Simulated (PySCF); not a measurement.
CCl$_{3}$ (SMILES Cl[C-](Cl)Cl), charge -1, singlet, geometry from GFN2-xTB (in this run its highest filled SCF level lies above zero, so its values depend strongly on the basis, on diffuse functions most of all), with bond 3-1 at 1.6 times its length. Base run: PBE/STO-3G in PySCF.

PySCF was given this input:
```python
from pyscf import gto, scf, dft

mol = gto.M(
    atom='''
C    -0.01109338   -0.01005188    0.65819826
Cl    0.00076126    1.66832402   -0.05198398
Cl    2.31917940   -1.32563076   -0.50024044
Cl   -1.44217306   -0.83248762   -0.11449536
''',
    basis='sto-3g',
    charge=-1,
    verbose=4,
)

mf = dft.RKS(mol)
mf.xc = 'pbe'
mf.kernel()
mf.analyze()
```

Each row names what was changed in the base input (with any setting that the change needs).

| change | ΔE vs base (µEh) | SCF cycles | outcome |
|---|---|---|---|
| base | 0.0 | 30 | converged |
| level_shift = 0.1 (with mf.max_cycle = 100) | - | 30 | not converged |
| solver = newton | 0.0 | - | converged |
| DIIS = EDIIS | - | 50 | not converged |
| level_shift = 0.3 (with mf.max_cycle = 100) | - | 53 | not converged |
| level_shift = 1.0 (with mf.max_cycle = 100) | - | 100 | not converged |
| init_guess = sap | 0.0 | 19 | converged |
| diis = off; damp = 0.6 (with mf.diis_start_cycle = 200; with mf.max_cycle = 150) | - | 150 | not converged |
| damp = 0.5; diis_start_cycle = 5 | 0.0 | 23 | converged |
| diis_space = 12 | 0.0 | 20 | converged |
| conv_tol_grad = 1e-7 | 0.0 | 33 | converged |
| init_guess = atom | 0.0 | 28 | converged |
| init_guess = mod_huckel | 0.0 | 24 | converged |
